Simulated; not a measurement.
Harmonic frequencies (cm⁻¹) at PBE0-D4/def2-TZVP from the program: 57, 91, 99, 138, 171, 235, 380, 409, 442, 472, 478, 520, 568, 593, 661, 724, 735, 778, 844, 877, 880, 904, 925, 934, 941, 1358, 1581, 2201, 2206, 2215, 2221, 2237, 3107, 3182, 3590, 3682.

Each molecule was computed in one conformer, which needn't be the lowest.

Task: Which molecule is it?
A. `CSC[SiH2]O`
B. `[NH2][Al]([NH2])[SiH2][SiH3]`
C. `N[Si@@H]1C[Si@H]1[SiH3]`
D. `C[SiH]([AlH2])[SbH2]`

Result: C.

Wall-clock times of runs on species here: PBE0-D4/def2-TZVP vibrational analysis (4 runs), 2.7 to 4.4 min each. They ran on 4 threads of Intel Xeon 6975P-C or virtual AMD Turin (where recorded). Some shared hosts; development build.
